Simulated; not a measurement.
Values are calculated unless marked as measured or tabulated.
Neutral lawrencium: order these configurations by energy. Level of theory: Dirac Kohn-Sham, relativistic LDA (MacDonald-Vosko exchange, VWN5 correlation), spin-unpolarised, spherical densities, finite nucleus; Fermi nuclear charge, rms radius of each element as measured or else 0.836 A^(1/3) + 0.57 fm (a radial shooting solver on a logarithmic mesh with Libxc functionals). Sub-shells are occupied by j as written (lower j first in brackets). [Rn] 5f14 6d(3/2: 1, 5/2: 0) 7s1 7p(1/2: 1, 3/2: 0); [Rn] 5f14 6d(3/2: 1, 5/2: 0) 7s2; [Rn] 5f14 6d(3/2: 2, 5/2: 0) 7s1; [Rn] 5f14 7s1 7p(1/2: 2, 3/2: 0); [Rn] 5f14 7s2 7p(1/2: 1, 3/2: 0).

Answer. From the lowest, in eV above it: [Rn] 5f14 6d(3/2: 1, 5/2: 0) 7s2 0.000; [Rn] 5f14 7s2 7p(1/2: 1, 3/2: 0) 0.328; [Rn] 5f14 6d(3/2: 2, 5/2: 0) 7s1 3.469; [Rn] 5f14 6d(3/2: 1, 5/2: 0) 7s1 7p(1/2: 1, 3/2: 0) 3.485; [Rn] 5f14 7s1 7p(1/2: 2, 3/2: 0) 4.168.

Cost: 5 timed runs behind this needed 0.31 to 5.8 s of wall time each (median 0.34 s), on one thread (processor not recorded).
